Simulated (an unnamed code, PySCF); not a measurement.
Gas-phase reaction 4 R1 + R2 → 2 P1 + 3 P2, each structure at its B3LYP-D3(BJ)/def2-TZVP stationary point, reached from a drawn start (curvature not checked).
R1: H2 (SMILES [H][H]), charge 0, multiplicity 1.
P1: NH3 (SMILES N), charge 0, multiplicity 1.
P2, SiH4 (SMILES [SiH4]) (charge 0, multiplicity 1):
```xyz
5

Si     0.0000     0.0000     0.0000
H      0.8547     0.8547     0.8547
H     -0.8547    -0.8547     0.8547
H     -0.8547     0.8547    -0.8547
H      0.8547    -0.8547    -0.8547
```
R2, H10N2Si3 (SMILES [SiH3]N[SiH2]N[SiH3]) (charge 0, multiplicity 1):
```xyz
15

Si     0.102    -1.045     0.862
N     -1.425    -0.273     1.093
Si    -2.199     0.820    -0.004
N      1.274     0.083     0.289
Si     2.171     0.085    -1.192
H      0.454    -1.632     2.177
H      0.068    -2.104    -0.170
H     -1.896    -0.460     1.967
H     -3.669     0.629     0.050
H     -1.700     0.531    -1.367
H     -1.920     2.247     0.298
H      1.459     0.864     0.906
H      3.600    -0.266    -0.999
H      1.555    -0.909    -2.097
H      2.127     1.431    -1.813
```

P less R. No zero-point or thermal terms. One arrangement of each flexible species, with no search for the lowest.

Cores are frozen in the correlated methods. CBS(a, b) extrapolates the correlation energy as X⁻³ and adds the Hartree–Fock energy of set b.

The values were computed with the unnamed code (Gaussian basis) for Hartree–Fock, density functionals and correlated methods; PySCF for M06-2X and the D3/D4 terms. No computed number here is a measurement.

```csv
level,reaction energy (kJ/mol)
HF/cc-pV(Q+d)Z,82.0
PBE/def2-TZVPP,92.5
B3LYP/def2-TZVPP,91.0
B3LYP-D3(BJ)/def2-TZVPP,128.1
BHLYP-D3(BJ)/def2-TZVPP,127.8
BHLYP-D4/def2-TZVPP,129.2
M06-2X/def2-TZVPP,168.6
B2PLYP-D4/def2-TZVPP,132.2
"MP2/CBS(cc-pV(T+d)Z, cc-pV(Q+d)Z)",___
```

Problem. What belongs in the gaps?

Solution. 
- MP2/CBS(cc-pV(T+d)Z, cc-pV(Q+d)Z), reaction energy (kJ/mol): 167.8

The unnamed code is an electronic-structure program.
